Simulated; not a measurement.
Kinetic energies: the exact non-interacting value of the Kohn-Sham orbitals and orbital-free approximations, as 100 (|E| - |E exact|)/|E exact|, negative where the magnitude is too small. Species: Ra2+ [Rn]; Bi3+ [Hg]. All-electron calculation, non-relativistic Kohn-Sham, r2SCAN, spin-polarised, spherical densities, point nucleus; meta-GGA in the generalised Kohn-Sham scheme. Program: a radial shooting solver on a logarithmic mesh with Libxc functionals. Every spin shell is full or empty, so the densities are truly spherical. Functionals are evaluated on that one density, not self-consistently.

functional,Ra2+,Bi3+
exact (hartree),23093.5,20093.7
Thomas-Fermi,-4.46,-4.55
TF + vW,+29.84,+30.44
APBEK,+0.07,+0.06
revAPBEK,+0.20,+0.20
Perdew 92,-0.64,-0.65
Thakkar,-0.78,-0.77
PG1,+11.98,+12.25
DePristo-Kress,-0.18,-0.18
Ernzerhof,-0.45,-0.46

Two timed runs behind this needed 0.4 s of wall time each, on one thread (processor not recorded).
